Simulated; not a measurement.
The structure below was handed to an optimiser as a first guess. [iminoborane]+ (intended: bonds B1–N2, B1–H3, N2–H4), positions of B1 and N2 exchanged.

```xyz
4

B     -0.6570    -0.0199    -0.0203
N      0.5817     0.0095     0.0169
H      1.7201     0.0342     0.0509
H     -1.6448    -0.0238    -0.0475
```
Charge +1, spin multiplicity 2.

Question: What does the optimisation end at, by PBE0-D3(BJ)/def2-TZVP, unrestricted?

Answer: After 5 energy evaluations the energy has fallen by 1.06 eV and it is the intended molecule with like atoms exchanged. The end point (C∞v): minimum.

Final geometry:
```xyz
4

B     -0.6125    -0.0110    -0.0179
N      0.6912     0.0122     0.0202
H      1.7061     0.0304     0.0501
H     -1.7849    -0.0316    -0.0523
```

At the end point <S²> = 0.75. This linear structure has bending modes that are not degenerate, as happens for one component of a Π or Δ state; one real determinant describes such a state only in part. The multiplicity was held at 2; other spin states were not compared, and one may lie lower. Bonds are judged by distance (1.2 times the sum of covalent radii, 1.32 for bridging hydrogen, 1.5 where pieces are held stiffly; atoms across a flat four-ring of two O, N, S or halogen bridges, and doubly bridged s-block atoms, are not joined).
